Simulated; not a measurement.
Computed with an electronic-structure code on PBE0-D4/def2-TZVP structures; ΔE is electronic, products minus reactants. CCSD(T)/CBS is the MP2 limit (def2-TZVPP, def2-QZVPP) plus CCSD(T) − MP2 in def2-TZVPP, frozen cores. DFT in def2-TZVPP. One conformer a species, not always the lowest.

Consider the ligand exchange at the Si–O bond: `C[O][Al]([OH])[O][SiH3]` + `BNCC` → `BN([SiH3])CC` + `C[O][Al]([OH])[OH]`.

```json
{"level": "PBE-D4", "ΔE (kJ/mol)": "68.8"}
{"level": "r2SCANh-D4", "ΔE (kJ/mol)": "77.8"}
{"level": "HF/def2-TZVPP", "ΔE (kJ/mol)": "97.7"}
{"level": "MP2/CBS(def2)", "ΔE (kJ/mol)": "70.4"}
```

Problem. What does CCSD(T)/CBS give? (Estimate.)

Solution. The calculation gave: +73.0 kJ/mol. The listed levels differ from it by -4.2, 4.8, 24.7, -2.6 kJ/mol.

Largest T1 diagnostic among the species: 0.012.

From PBE to PBE0 (25 % exact exchange), in def2-TZVPP and without D4, ΔE moves by +3.2 kJ/mol. The D4 term adds −8.2 kJ/mol with B3LYP and −4.2 kJ/mol with PBE0; it sums over pairs of atoms, weighted by their polarisabilities, and B3LYP, whose exchange is more repulsive, gets the larger term. At CCSD(T), def2-SVP lies +6.1 kJ/mol from the extrapolated value and def2-TZVPP +0.6 kJ/mol.

B3LYP here is the variant with VWN-RPA as its local correlation; programs differ in this.

CCSD(T)/CBS has its own doubt, a few kJ/mol and more with outer-core shells, so smaller differences from it don't rank the levels.

Wall times of runs on species here (10 to 15 atoms): PBE-D4/def2-TZVPP single point (4 runs), 2 to 6 s each on 2 to 4 threads, plus one NVIDIA H100 GPU for one of the runs; PBE0-D4/def2-TZVP vibrational analysis (4 runs), 93 s to 7.2 min each on 2 to 4 threads, plus one NVIDIA H100 GPU for one of the runs. They ran on various AMD EPYC and Arm Neoverse processors (where recorded). Some hosts and some GPUs were shared, and the program was a development build.
